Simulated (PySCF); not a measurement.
**Distorted geometries of Sm(C4H4)**

Sm(C4H4) (singlet in the valence; each metal's 4f electrons, 6 of them, lie in its core potential, out of spins and levels). PySCF 2.14.0, RKS PBE, Sm lcecp-0-SVP with ECP52, C def2-SVP, H def2-SVP; non-relativistic Hamiltonian with scalar-relativistic core potentials where named; density fitting; no spin-orbit coupling. Relaxed geometry:

```xyz
9

Sm    0.0485    0.0901   -0.6339
C     1.0390   -0.0432    1.6705
C    -0.0312    1.0263    1.6955
C    -1.0349   -0.0360    1.8179
C    -0.0197   -1.0503    1.7959
H     2.0717   -0.0212    2.0537
H    -0.0015    2.0500    2.1012
H    -2.1384   -0.0484    1.8351
H    -0.0315   -2.1542    1.7806
```

**Question.** Order these distorted geometries by energy above the relaxed one, lowest first.
A.
```xyz
9

Sm    0.0248    0.1405   -0.6681
C     1.0675   -0.0250    1.6296
C    -0.1118    1.1477    1.7570
C    -1.0550    0.0657    1.8446
C    -0.1056   -1.2125    1.9490
H     2.0367   -0.0550    2.0609
H     0.1440    1.9180    1.9899
H    -2.0964   -0.1697    1.7943
H    -0.0023   -1.9966    1.7593
```
B.
```xyz
9

Sm    0.0540    0.0649   -0.6571
C     1.0890   -0.0225    1.6928
C    -0.0295    1.0533    1.6721
C    -1.0081    0.0016    1.8194
C    -0.0363   -1.0686    1.7842
H     2.0771   -0.0187    2.0735
H    -0.0590    2.0627    2.0894
H    -2.1662   -0.0677    1.8368
H    -0.0191   -2.1920    1.8054
```
C.
```xyz
9

Sm   -0.1141    0.3392   -0.7254
C     1.0359   -0.2930    1.4659
C     0.0547    1.1099    1.8209
C    -1.0725   -0.0072    1.8556
C     0.0125   -0.8671    1.7185
H     2.0151   -0.1419    2.1412
H    -0.0567    1.9908    2.1841
H    -1.9829   -0.0903    1.7611
H     0.0099   -2.2275    1.8946
```

**Answer.** B (0.22 eV), C (5.12 eV), A (6.32 eV).

**Question.** Which forces (eV/Å) act in the one that lies 5.12 eV up?

**Answer.** 
```
Sm    0.15   0.31   0.62
C    14.59  11.54   0.06
C    -1.77  -8.69  -5.23
C    12.40   2.83   0.64
C   -13.25 -14.23   3.82
H    -1.45  -0.99  -1.68
H     0.15   6.81   3.02
H   -10.50  -0.75  -0.47
H    -0.32   3.18  -0.78
```
Forces carry noise of the integration grid, about 0.01 to 0.03 eV/Å.

The gap of the closed shell is small, and it wasn't tested for a lower spin-broken solution at this geometry. An lcecp potential fixes the number of 4f electrons, so in runs with it no electron can move into or out of that shell.

Timing: 4 timed runs behind this (inputs of 9 atoms) needed 6.6 to 60 s of wall time each, on 2 threads of Arm Neoverse V1. The hosts were shared, so the times are rough.
